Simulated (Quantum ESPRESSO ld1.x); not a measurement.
Species: Np V. Configuration: [Hg] 5f3 6p4 7s2 (not the ground configuration).

Method: Dirac Kohn-Sham, exchange-only PBE, spin-unpolarised, spherical densities, point nucleus; open shells fill j = l - 1/2 first; computed with ld1.x of Quantum ESPRESSO 7.5.

Energy parts (eV):
total: -785573
kinetic: 970372
electron-nucleus: -2030973
Hartree: 288117
exchange: -13089

Orbitals (lengths in bohr, moments of r in powers of bohr; r(max) is where P^2 peaks):
orbital,occ.,eigenvalue (eV),<r^2>,<r>,r(max),<r^4>,small-component weight
1s1/2,2,-118987,0.0002534,0.01342,0.007950,1.843e-07,1.31e-01
2s1/2,2,-22351.3,0.003728,0.05554,0.04771,0.00002489,3.09e-02
2p1/2,2,-21555.0,0.002565,0.04493,0.03396,0.00001421,3.10e-02
2p3/2,4,-17512.6,0.003729,0.05531,0.04303,0.00002735,2.61e-02
3s1/2,2,-5697.39,0.02413,0.1447,0.1348,0.0008853,1.06e-02
3p1/2,2,-5336.89,0.02167,0.1359,0.1247,0.0007504,1.06e-02
3p3/2,4,-4402.76,0.02778,0.1546,0.1427,0.001208,9.13e-03
3d3/2,4,-3837.12,0.02082,0.1332,0.1096,0.0007627,9.02e-03
3d5/2,6,-3648.86,0.02244,0.1387,0.1144,0.0008736,8.66e-03
4s1/2,2,-1496.36,0.1117,0.3143,0.2998,0.01788,3.87e-03
4p1/2,2,-1333.71,0.1113,0.3125,0.2957,0.01818,3.77e-03
4p3/2,4,-1088.78,0.1386,0.3493,0.3305,0.02801,3.21e-03
4d3/2,4,-831.332,0.1377,0.3456,0.3181,0.02922,3.00e-03
4d5/2,6,-786.469,0.1463,0.3566,0.3281,0.03290,2.86e-03
4f5/2,6,-447.960,0.1391,0.3448,0.2783,0.03446,2.52e-03
4f7/2,8,-436.156,0.1434,0.3502,0.2827,0.03649,2.47e-03
5s1/2,2,-370.664,0.4765,0.6529,0.6213,0.3181,1.26e-03
5p1/2,2,-307.047,0.5167,0.6784,0.6387,0.3805,1.16e-03
5p3/2,4,-248.135,0.6429,0.7570,0.7106,0.5891,9.70e-04
5d3/2,4,-155.140,0.8056,0.8428,0.7655,0.9721,7.78e-04
5d5/2,6,-146.321,0.8580,0.8698,0.7888,1.103,7.36e-04
6s1/2,2,-92.6237,2.166,1.395,1.302,6.573,3.32e-04
6p1/2,2,-73.0020,2.606,1.528,1.405,9.676,2.77e-04
6p3/2,2,-61.7067,3.274,1.714,1.575,15.23,2.25e-04
5f5/2,3,-48.1576,1.779,1.228,0.9883,5.667,3.81e-04
5f7/2,0,-46.9982,1.845,1.251,1.005,6.100,3.68e-04
7s1/2,2,-33.4670,9.388,2.912,2.765,120.4,9.03e-05

The highest occupied level is 7s1/2 at -33.467 eV. The configuration is held as typed, so some empty levels lie below it. Summed over all electrons, <r^2> = 57.99 bohr^2, which gives a Langevin (diamagnetic) susceptibility term of -45.9 x 10^-6 cm^3/mol. The density falls to 0.001 e/bohr^3 at r = 4.31 bohr.

The run behind this needed 0.85 s (wall time) on one thread (processor not recorded).
